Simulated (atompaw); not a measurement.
# Plane-wave convergence, PAW (atompaw) potential for zirconium

```json
{
 "Element": "Zr (Z = 40)",
 "Generator": "atompaw 4.2.0.5",
 "Type": "PAW",
 "Functional": "PBE",
 "Relativity": "scalar-relativistic",
 "Frozen core": "[Ar] 3d10",
 "Valence charge": "12",
 "Reference configuration": "4s2 4p6 4d2 5s2 5p0",
 "Partial waves": "4s (bound): rc 2.00 bohr; 5s (bound): rc 2.10 bohr; 4p (bound): rc 1.60 bohr; 5p (bound, empty): rc 2.30 bohr; 4d (bound): rc 2.55 bohr; 4d channel at 1.35 Ry: rc 2.55 bohr",
 "Local potential": "bessel scheme, radius 2.05 bohr",
 "Core correction": "smooth core density matched at 2.35 bohr",
 "Augmentation charge": "sinc compensation charge, radius 2.10 bohr; PAW radius 2.55 bohr; waves and projectors: custom rrkj gramschmidtortho"
}
```

The pseudo-atom Hamiltonian at the reference potential is diagonalised in spherical Bessel functions j_l(qr) that vanish at 20 bohr, with q² up to the cutoff. All-electron valence levels (Ry): 4s -4.0060, 5s -0.3263, 4p -2.3859, 5p -0.1080, 4d -0.2645.

Task: How do the lowest levels (Ry) of each channel move with the cutoff, and are there ghosts?

Result:

| cutoff (Ry) | s #1 | s #2 | s #3 | p #1 | p #2 | d #1 | d #2 | f #1 | Σ f·Δε (mRy) |
| --- | --- | --- | --- | --- | --- | --- | --- | --- | --- |
| 8 | -3.9741 | -0.2888 | 0.0064 | -2.2552 | -0.0720 | -0.2351 | 0.0503 | 0.1010 | 981.6 |
| 12 | -4.0034 | -0.3084 | 0.0036 | -2.3110 | -0.0804 | -0.2612 | 0.0490 | 0.1010 | 497.2 |
| 18 | -4.0056 | -0.3240 | 0.0013 | -2.3507 | -0.0975 | -0.2643 | 0.0486 | 0.1010 | 217.1 |
| 25 | -4.0059 | -0.3261 | 0.0010 | -2.3814 | -0.1076 | -0.2645 | 0.0486 | 0.1010 | 27.3 |
| 35 | -4.0060 | -0.3262 | 0.0009 | -2.3855 | -0.1079 | -0.2645 | 0.0486 | 0.1010 | 2.0 |
| 45 | -4.0060 | -0.3263 | 0.0009 | -2.3856 | -0.1080 | -0.2645 | 0.0486 | 0.1010 | 1.5 |
| 55 | -4.0060 | -0.3263 | 0.0009 | -2.3857 | -0.1080 | -0.2645 | 0.0486 | 0.1010 | 0.6 |
| 70 | -4.0061 | -0.3263 | 0.0009 | -2.3858 | -0.1080 | -0.2646 | 0.0486 | 0.1010 | 0.3 |
| 400 | -4.0061 | -0.3263 | 0.0009 | -2.3858 | -0.1080 | -0.2646 | 0.0486 | 0.1010 | 0.0 |

Result: no extra level below or beside the all-electron valence levels (s, p, d, f tested); 10 mRy is reached at 30 Ry and 1 mRy at 55 Ry.

Time and hardware: the atompaw run behind this took 3.8 s of wall time on one thread (processor not recorded).
